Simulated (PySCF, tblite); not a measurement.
Isomers of C6H12F2Si. Computed with GFN2-xTB (tblite): harmonic, unscaled wavenumbers at the GFN2-xTB geometry, gas phase. This tight-binding method is rough: wavenumbers can miss measured ones by several per cent, in bad cases by 10 to 20. Modes of hydrogen on silicon can be 10 to 20 % off. One conformer each.

Electronic energies: PBE0/pcSseg-1 single points on the GFN2-xTB geometries (PySCF, gas phase).

```csv
SMILES,"electronic energy, lowest = 0 (kcal/mol)"
C[C@@]1(F)CCC[Si@H](F)C1,0.0
C[C@@]1(F)C[C@@H](F)CC[SiH2]1,49.6
C[C@@H](F)/C=C\[C@H](F)C[SiH3],77.2
F[C@@H]1CCC[C@@](F)([SiH3])C1,57.7
CC(C)[C@H]([SiH3])/C(F)=C/F,82.8
CCC[Si@@H](F)C/C=C/F,28.3
CC/C(=C/[SiH2]CF)CF,79.9
```

Task: How do GFN2-xTB zero-point energies change the relative energies?

Result: 
```
                        SMILES  ZPE (kcal/mol)  of it from modes above 1550 cm⁻¹  electronic (kcal/mol)  with ZPE, lowest = 0 (kcal/mol)  lowest mode (cm⁻¹)  rings
      C[C@@]1(F)CCC[Si@H](F)C1           106.4                              50.4                    0.0                              0.0                  80      1
          CCC[Si@@H](F)C/C=C/F           104.1                              53.1                   28.3                             26.0                  18      0
 C[C@@]1(F)C[C@@H](F)CC[SiH2]1           104.3                              49.2                   49.6                             47.5                  75      1
 F[C@@H]1CCC[C@@](F)([SiH3])C1           103.4                              48.1                   57.7                             54.7                  71      1
C[C@@H](F)/C=C\[C@H](F)C[SiH3]           100.6                              50.9                   77.2                             71.4                  24      0
           CC/C(=C/[SiH2]CF)CF           102.1                              51.6                   79.9                             75.6                  32      0
   CC(C)[C@H]([SiH3])/C(F)=C/F           101.1                              51.2                   82.8                             77.5                  46      0
```

The zero-point energies span 5.8 kcal/mol, from `C[C@@H](F)/C=C\[C@H](F)C[SiH3]` to `C[C@@]1(F)CCC[Si@H](F)C1`. The order is unchanged.

Task: And how do the electronic energies of GFN2-xTB itself compare?

Result: `C[C@@]1(F)CCC[Si@H](F)C1` 0.0; `CCC[Si@@H](F)C/C=C/F` 31.8; `C[C@@]1(F)C[C@@H](F)CC[SiH2]1` 42.7; `F[C@@H]1CCC[C@@](F)([SiH3])C1` 35.4; `C[C@@H](F)/C=C\[C@H](F)C[SiH3]` 65.5; `CC/C(=C/[SiH2]CF)CF` 72.8; `CC(C)[C@H]([SiH3])/C(F)=C/F` 65.2 kcal/mol, lowest = 0. Against the energies above, taken from the same isomer `C[C@@]1(F)CCC[Si@H](F)C1`, the largest difference is 22.3 kcal/mol.

Task: What do entropy and thermal enthalpy add at 298.15 K and 1 bar (rigid rotor, harmonic oscillator, one conformer each)?

Result: 
```json
{"SMILES": "C[C@@]1(F)CCC[Si@H](F)C1", "point group": "C1", "symmetry number": "1", "S (cal/(mol K))": "97.0", "H − H(0) (kcal/mol)": "6.96", "ZPE + H − H(0) − TS (kcal/mol)": "84.4"}
{"SMILES": "C[C@@]1(F)C[C@@H](F)CC[SiH2]1", "point group": "C1", "symmetry number": "1", "S (cal/(mol K))": "97.3", "H − H(0) (kcal/mol)": "7.06", "ZPE + H − H(0) − TS (kcal/mol)": "82.3"}
{"SMILES": "F[C@@H]1CCC[C@@](F)([SiH3])C1", "point group": "C1", "symmetry number": "1", "S (cal/(mol K))": "97.1", "H − H(0) (kcal/mol)": "6.93", "ZPE + H − H(0) − TS (kcal/mol)": "81.4"}
{"SMILES": "CC/C(=C/[SiH2]CF)CF", "point group": "C1", "symmetry number": "1", "S (cal/(mol K))": "112.3", "H − H(0) (kcal/mol)": "8.31", "ZPE + H − H(0) − TS (kcal/mol)": "76.9"}
{"SMILES": "CC(C)[C@H]([SiH3])/C(F)=C/F", "point group": "C1", "symmetry number": "1", "S (cal/(mol K))": "108.0", "H − H(0) (kcal/mol)": "8.18", "ZPE + H − H(0) − TS (kcal/mol)": "77.0"}
```

Not tabulated: `CCC[Si@@H](F)C/C=C/F` (lowest mode only 18 cm⁻¹); `C[C@@H](F)/C=C\[C@H](F)C[SiH3]` (lowest mode only 24 cm⁻¹).

Wall times with 21 atoms in the input: PBE0/pcSseg-1 NMR shielding in PySCF (7 runs), 44 s to 1.7 min each. They ran on one thread of various Arm Neoverse processors. The times give a sense of scale. The hosts were shared with other jobs, which can slow a run.
